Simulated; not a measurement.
Values are calculated unless marked as measured or tabulated.
Q: Species: Cf. Configuration: [Rn] 5f10 7s2. Level of theory: scalar-relativistic Kohn-Sham, BP86, spin-polarised, spherical densities, point nucleus; open shells are filled with parallel spins first (spin-orbit coupling, left out, can overturn this in heavy ions) (a radial shooting solver on a logarithmic mesh with Libxc functionals). Some entries of the table are withheld. Estimate them.

| orbital | occ. | eigenvalue (eV) | r(max) (bohr) | <r> (bohr) |
|---|---|---|---|---|
| 1s down | 1 | -135849.5 | 0.007183 | 0.01236 |
| 1s up | 1 | -135849.5 | 0.007183 | 0.01236 |
| 2s up | 1 | -26033.32 | 0.04360 | 0.05189 |
| 2s down | 1 | -26033.31 | 0.04360 | 0.05189 |
| 2p up | 3 | -21068.21 | 0.03806 | 0.04935 |
| 2p down | 3 | -21068.19 | 0.03806 | 0.04935 |
| 3s up | 1 | -6703.144 | 0.1240 | 0.1341 |
| 3s down | 1 | -6702.643 | 0.1240 | 0.1341 |
| 3p up | 3 | -5346.714 | 0.1286 | 0.1400 |
| 3p down | 3 | -5346.182 | 0.1286 | 0.1400 |
| 3d up | 5 | -4292.447 | 0.1055 | 0.1278 |
| 3d down | 5 | -4292.028 | 0.1055 | 0.1278 |
| 4s up | 1 | -1768.933 | 0.2754 | 0.2886 |
| 4s down | 1 | -1768.613 | 0.2754 | 0.2886 |
| 4p up | 3 | -1327.595 | 0.2978 | 0.3140 |
| 4p down | 3 | -1327.331 | 0.2978 | 0.3140 |
| 4d up | 5 | -926.2577 | 0.3003 | 0.3247 |
| 4d down | 5 | -925.9633 | 0.3003 | 0.3247 |
| 4f up | 7 | -515.3685 | 0.2577 | 0.3157 |
| 4f down | 7 | -514.8942 | 0.2577 | 0.3156 |
| 5s up | 1 | -403.2787 | 0.5630 | 0.5890 |
| 5s down | 1 | -401.7668 | 0.5626 | 0.5882 |
| 5p up | 3 | -263.1504 | 0.6299 | 0.6675 |
| 5p down | 3 | -261.2010 | 0.6291 | 0.6665 |
| 5d up | 5 | -127.5113 | 0.7042 | 0.7737 |
| 5d down | 5 | -125.2250 | 0.7030 | 0.7726 |
| 6s up | 1 | -57.3131 | 1.184 | (1) |
| 6s down | 1 | -55.2737 | 1.187 | (2) |
| 6p up | 3 | -24.8903 | 1.441 | 1.652 |
| 6p down | 3 | -23.4606 | 1.451 | 1.674 |
| 5f up | 7 | (3) | 0.8712 | 1.188 |
| 7s up | 1 | (4) | 3.243 | 3.874 |
| 7s down | 1 | (5) | 3.315 | 3.958 |
| 5f down | 3 | (6) | 0.8711 | 1.231 |

A: 
(1) 6s up <r> (bohr): 1.298
(2) 6s down <r> (bohr): 1.305
(3) 5f up eigenvalue (eV): -5.1081
(4) 7s up eigenvalue (eV): -4.2258
(5) 7s down eigenvalue (eV): -4.0443
(6) 5f down eigenvalue (eV): -2.9568

Time and hardware: the run behind this took 0.41 s of wall time on one thread of Arm Neoverse V2. The host was shared with other jobs, which can slow a run.
